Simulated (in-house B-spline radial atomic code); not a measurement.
Checks on a self-consistent run for the hassium ion Hs⁵⁺, [Xe] 4f14 5d10 5f14 6s2 (6p1/2)1 (6p3/2)4 6d4. Computed with a B-spline radial code for spherical atoms: Dirac-Hartree-Fock, average of the jj configuration, Fermi nucleus of rms radius 5.96664 fm.

```csv
orbital,q,ε (Eh),<1/r>,<r²>,small-component weight
1s1/2,2,-6414.45082,169.803,0.000160044,0.18763
2s1/2,2,-1290.37529,44.8629,0.00228784,0.045849
2p1/2,2,-1252.07385,45.1514,0.00150224,0.046306
2p3/2,4,-927.26860,27.5089,0.00264977,0.035931
3s1/2,2,-347.44520,15.8719,0.0150134,0.016061
3p1/2,2,-329.49998,15.8448,0.0132171,0.016094
3p3/2,4,-251.05177,11.167,0.0191667,0.013048
3d3/2,4,-223.60256,11.0462,0.0141254,0.012904
3d5/2,6,-209.66879,10.293,0.0156519,0.012233
4s1/2,2,-100.59403,6.75946,0.0677603,0.0061548
4p1/2,2,-91.98094,6.6654,0.0661829,0.006069
4p3/2,4,-69.75820,5.10894,0.0900031,0.0049608
4d3/2,4,-56.40737,4.93164,0.0861888,0.0047161
4d5/2,6,-52.66358,4.66351,0.093188,0.0044635
4f5/2,6,-35.12884,4.43333,0.0810235,0.0040914
4f7/2,8,-34.05848,4.33352,0.0841185,0.0039866
5s1/2,2,-27.41151,3.07075,0.270203,0.0022081
5p1/2,2,-23.59442,2.95789,0.284146,0.0020957
5p3/2,4,-17.51505,2.37638,0.381193,0.0016735
5d3/2,4,-11.89830,2.16605,0.440472,0.0014379
5d5/2,6,-11.00587,2.05461,0.478749,0.0013375
5f5/2,6,-4.38885,1.66389,0.707695,0.00092183
5f7/2,8,-4.22792,1.61806,0.744842,0.00088025
6s1/2,2,-6.59223,1.34426,1.18311,0.00062157
6p1/2,1,-5.30047,1.24875,1.35266,0.00055227
6p3/2,4,-3.98080,0.993906,1.91991,0.00038474
6d3/2,1.6,-2.37090,0.777219,3.03663,0.00023961
6d5/2,2.4,-2.30917,0.74653,3.25466,0.00022495
```

Electron-electron repulsion V_ee = 14617.7405 hartree.

(1) What total energy follows from the eigenvalues?

(2) Does the Dirac virial theorem hold?

(3) What diamagnetic shielding (Lamb formula) and susceptibility (Langevin formula) do the radii give?

Results:

(1) The eigenvalues count the repulsion twice, so E = Σqε - V_ee = -28212.030 - 14617.740 = -42829.770 hartree; the run printed -42829.770.

(2) For a point nucleus E = -2c²Σq·w, with w the small-component weight. Here Σq·w = 1.1371 and c = 137.0360, so the ratio E/(-2c²Σq·w) is 1.002883; the finite nucleus accounts for the departure from 1.

(3) σ = (α²/3)Σq<1/r> = 1076.41/(3·137.036²) = 19107 ppm, and χ = -0.79199×10⁻⁶·Σq<r²> = -35.27×10⁻⁶ cm³/mol with Σq<r²> = 44.534 bohr². Both are non-relativistic formulas without the paramagnetism of open shells; for so heavy an element the full relativistic shielding is larger by tens of per cent and can be twice as large.

The run behind this took 1.4 s of wall time on one thread (processor not recorded).
